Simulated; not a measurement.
The numbers below are computed, except where a source is named.
Dispersion coefficients C6 (hartree bohr^6) between ground-configuration atoms and ions, from the Casimir-Polder integral (3/pi) of alpha_A(iw) alpha_B(iw). Level of theory: scalar-relativistic Kohn-Sham, exchange-only LDA, spin-polarised, spherical densities, finite nucleus; open shells are filled with parallel spins first (spin-orbit coupling, left out, can overturn this in heavy ions); Fermi nuclear charge, rms radius of each element as measured or else 0.836 A^(1/3) + 0.57 fm (a radial shooting solver on a logarithmic mesh with Libxc functionals). Response by self-consistent Sternheimer equations with the Hartree and adiabatic exchange-only LDA kernel, the relativistic mass of each level held fixed and spin-orbit coupling left out. For heavy and open-shell atoms this level of theory can miss by tens of per cent.

C6        S   Bi3+   Ga3+     Fr    Ni+    Ne+
S     163.6
Bi3+  90.85  58.72
Ga3+  18.35  13.54  3.466
Fr    760.4  363.7  66.64   6017
Ni+   75.11  45.03  9.837  338.7  35.97
Ne+   16.89  12.00  2.960  61.90  8.828  2.580

Static polarisabilities (bohr^3): S ([Ne] 3s2 3p4) 23.30, Bi3+ ([Hg]) 9.536, Ga3+ ([Ar] 3d10) 1.536, Fr ([Rn] 7s1) 352.1, Ni+ ([Ar] 3d9) 10.16, Ne+ ([He] 2s2 2p5) 1.454. The combination rule 2 Ca Cb / ((alpha_b/alpha_a) Ca + (alpha_a/alpha_b) Cb) gives 50.83 for Ga3+-Fr, against 66.64 from the integral.

Run times: 6 timed runs behind this needed 0.25 to 1.9 s of wall time each (median 0.58 s), on one thread (processor not recorded).
